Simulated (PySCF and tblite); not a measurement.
Values are calculated unless marked as measured or tabulated.
4 regioisomers of C₆H₆F₃NS:

```tsv
isomer	SMILES
A	[CH3:1][CH2:2][c:3]1[n:4][cH:5][c:6]([C:7]([F:8])([F:9])[F:10])[s:11]1
B	[CH3:1][CH2:2][c:3]1[n:4][c:5]([C:6]([F:7])([F:8])[F:9])[cH:10][s:11]1
C	[CH3:1][CH2:2][c:3]1[cH:4][n:5][c:6]([C:7]([F:8])([F:9])[F:10])[s:11]1
D	[CH3:1][CH2:2][c:3]1[cH:4][s:5][c:6]([C:7]([F:8])([F:9])[F:10])[n:11]1
```

Protocol: conformer search, at most 2 conformers an isomer, GFN2-xTB geometries, energies CAM-B3LYP/pcSseg-1 (IEF-PCM, dichloromethane) (D3(BJ) added where defined), weights at 298.15 K with GFN2-xTB thermal terms. Programs: PySCF with density fitting and tblite.

Task: Rank the isomers by free energy at 298.15 K.

Result: 
```
isomer  ΔG (kcal/mol)  ΔE, lowest conformer  conformers  largest weight %  rms dipole (D)
     B            0.0                   0.0           1               100            5.00
     A            2.4                   2.2           1               100            3.40
     D            4.7                   4.9           1               100            4.63
     C            5.3                   5.4           1               100            5.54
```

The search found a single conformer for at least one isomer; other rotamers may be missing. At least one structure keeps an imaginary mode at the tight-binding level.

Cost: the calculation behind this (17 atoms in its input) needed 5.2 min (wall time) on one thread of Intel Xeon 6975P-C, with a peak memory of 1.4 GiB. The host was shared with other jobs.
